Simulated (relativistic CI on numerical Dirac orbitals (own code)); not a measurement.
**One change at a time: Db⁵⁹⁺**

Base calculation: Dirac-Coulomb-Breit CI, KLI orbitals optimised for each configuration, model QED, unscaled Slater integrals.

Configurations in the expansion (outside the closed core [Ar] 3d10): 4s2 4p6 4d10, 4s2 4p6 4d9 4f, 4s2 4p5 4d10 4f, 4s 4p6 4d10 4f, 4s2 4p6 4d9 5s, 4s2 4p6 4d9 5p, 4s2 4p6 4d9 5d, 4s2 4p5 4d10 5s, 4p6 4d10 4f2, 4p6 4d9 4f3, 4p5 4d10 4f3, 4p6 4d9 4f2 5s, 4p6 4d9 4f2 5p, 4p6 4d9 4f2 5d. Double excitations out of closed p, d and f shells are left out; levels of such configurations are missing from the list, as are those of other unlisted configurations, and high levels can miss mixing partners. These lack a partner that the ground configuration has and come out too high: 4s2 4p5 4d10 5s.

The lowest level and the first level of each name with at least 55 % of one term (blank where a level has no safe partner in the second run):

```csv
Level,Base (eV),Shift (eV)
4s2 4p6 4d10 1S_0,0.00,0.00
4s2 4p6 4d9 4f 3P°_0,341.91,+2.54
4s2 4p6 4d9 4f 3P°_1,348.08,+2.54
4s2 4p6 4d9 4f 3F°_3,359.72,+2.54
4s2 4p6 4d9 4f 3H°_6,383.28,+2.54
4s2 4p6 4d9 4f 3F°_4,391.92,+2.54
4s2 4p6 4d9 4f 3G°_5,394.79,+2.54
4s2 4p6 4d9 4f 3D°_1,411.50,+2.54
4s2 4p6 4d9 4f 3H°_4,459.29,+2.54
4s2 4p6 4d9 4f 3G°_3,471.66,+2.54
4s2 4p6 4d9 4f 1P°_1,512.85,+2.54
4s2 4p5 4d10 4f 3D_1,782.66,+2.76
4s2 4p5 4d10 4f 3D_2,791.52,+2.76
4s2 4p5 4d10 4f 3G_5,819.78,+2.76
4s2 4p5 4d10 4f 3F_4,830.70,+2.76
4s2 4p5 4d10 4f 1D_2,832.34,+2.76
4s2 4p6 4d9 5s 3D_3,1075.44,+1.82
4s2 4p6 4d9 5s 1D_2,1077.51,+1.82
4s2 4p6 4d9 5s 3D_1,1183.78,+1.82
4s2 4p6 4d9 5s 3D_2,1185.05,+1.82
4s2 4p6 4d9 5p 3F°_2,1283.48,+1.99
4s2 4p5 4d10 4f 3G_3,1376.62,+2.76
```

At this charge energies of transitions that change n are usually good to better than 1 %, and those within a shell (Δn = 0) to a few per cent.

Question: One thing was changed in a second run, which moved the levels as shown. Which?
A. only the first 3 configurations
B. configuration mixing switched off
C. P86 correlation estimate
D. QED terms removed
E. Breit term removed

Answer: C. P86 correlation estimate. A correlation estimate moves all levels of a configuration together before mixing; mixed levels move by a weighted share.

LS names give the leading component of a level, which can be under half, so a name can repeat, a term be missing and a line seem to break the LS rules.

Time and hardware: two timed runs behind this took 3.3 s of wall time each, on one thread of Arm Neoverse N1. The hosts were shared with other jobs, which can slow a run.
